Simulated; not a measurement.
`Cl[CH]1C[O][Zn]1` + H₂ → `C1[CH2][Zn][O]1` + HCl at 500 K and 1 bar (hydrogenolysis of a C–Cl bond).

Program: an electronic-structure code. Geometries: PBE0-D4/def2-TZVP. ΔE: electronic, gas phase. CBS: MP2 limit from def2 TZ/QZ plus the TZ coupled-cluster correction, frozen cores. This one scheme is used for every species. Scalar relativity is left out up to krypton.

```csv
species,CCSD(T)/CBS energy (Eh),H − E (kJ/mol),S (J/(mol·K))
`Cl[CH]1C[O][Zn]1`,-2391.17116,163.9,379.8
H₂,-1.17544,41.0,145.5
`C1[CH2][Zn][O]1`,-1931.99717,181.4,344.9
HCl,-460.38127,32.5,201.9
```

H − E and S are ideal-gas, rigid-rotor, harmonic terms from PBE0-D4/def2-TZVP, for one conformer and one mirror image of each species. For small species the MP2-based limit differs from directly extrapolated CCSD(T) by up to some mEh (0.8 for H₂); such offsets cancel only in part. 1 Eh = 2625.50 kJ/mol, R = 8.31446 J/(mol·K).

Q: By hand: ΔE, ΔH, ΔS and ΔG.

A: ΔE = (-1931.99717) + (-460.38127) − (-2391.17116) − (-1.17544) = -0.03184 Eh = -83.6 kJ/mol. Δ(H − E) = 181.4 + 32.5 − 163.9 − 41.0 = 9.0, so ΔH = -74.6 kJ/mol. ΔS = 344.9 + 201.9 − 379.8 − 145.5 = 21.5 J/(mol·K). ΔG = -74.6 − 500 × (21.5)/1000 = -85.3 kJ/mol.

Q: By hand: the equilibrium constant, and the temperature at which ΔG would vanish if ΔH and ΔS stayed fixed.

A: log₁₀ K = −ΔG/(RT ln 10) = 8.9. ΔH and −TΔS have one sign here, so there is no such temperature.

ΔH outweighs TΔS. A doubt of 5 kJ/mol in ΔE shifts log₁₀ K by 0.5 here. Other conformers and mirror images would add mixing entropy, several J/(mol·K) or more a flexible species. These are equilibria of isolated gas molecules and say nothing of rates. Largest T1 diagnostic: 0.020 (customary marks: 0.02 for closed shells, 0.045 for open ones).

Wall times of runs on species here (2 to 8 atoms): PBE0-D4/def2-TZVP relaxation (4 runs), 0.15 to 39 s each; PBE0-D4/def2-TZVP vibrational analysis (4 runs), 0.15 s to 2.6 min each. They ran on 2 to 4 threads of AMD EPYC 9R45 or Intel Xeon Platinum 8375C (where recorded). Some hosts were shared, so the times are rough. The program was a development build.
